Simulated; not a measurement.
Results of a calculation; reference values are marked as such.
The mean radii <r> (bohr) of the occupied orbitals of an atom or ion are listed with their occupations. Code: a radial shooting solver on a logarithmic mesh with Libxc functionals. Model: scalar-relativistic Kohn-Sham, PBEsol, spin-polarised, spherical densities, finite nucleus; Fermi nuclear charge, rms radius of each element as measured or else 0.836 A^(1/3) + 0.57 fm.

orbital  occ.      <r>
1s down     1  0.01388
1s up       1  0.01388
2s up       1  0.05829
2s down     1  0.05829
2p up       3  0.05413
2p down     3  0.05413
3s up       1   0.1497
3s down     1   0.1496
3p up       3   0.1533
3p down     3   0.1532
3d up       5   0.1392
3d down     5   0.1391
4s up       1   0.3105
4s down     1   0.3107
4p up       3   0.3279
4p down     3   0.3282
4d up       5   0.3300
4d down     5   0.3304
4f up       3   0.3078

Name the element and its charge. Open shells, if any, are filled with parallel spins first.

Answer. Z = 91, protactinium, charge +42: Pa42+ in [Kr] 4d10 4f3. The 1s radius gives Z: for a bare nucleus <r> = (2 gamma + 1)/(2Z) with gamma = sqrt(1 - (Z/c)^2), 0.01371 bohr for Z = 91, and screening makes it slightly larger (0.01388 here). The occupations add up to 49, and the charge is Z minus that.

Run time: the run behind this took 0.19 s (wall time) on one thread (processor not recorded).
